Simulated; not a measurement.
The gradient vanishes at this geometry of F2H2O2Si2.

```xyz
8

O      0.5668     0.6949     0.7844
O     -2.0145    -0.4847     0.7407
F     -1.5862     1.5576    -0.7154
Si     1.2694    -0.1859    -0.5035
Si    -0.8324     0.3007    -0.0788
F      2.2272     0.6925    -1.4507
H     -1.7325    -1.2307     1.2939
H      2.1023    -1.3444    -0.0705
```
Charge 0, spin multiplicity 1.

**Question.** Is this stationary point a minimum or a saddle point for PBE/def2-TZVP, restricted? Give the evidence from the Hessian.

**Answer.** Minimum. Modes (cm⁻¹): 109, 136, 229, 268, 275, 290, 320, 458, 568, 708, 796, 808, 840, 868, 944, 969, 2172, 3758.
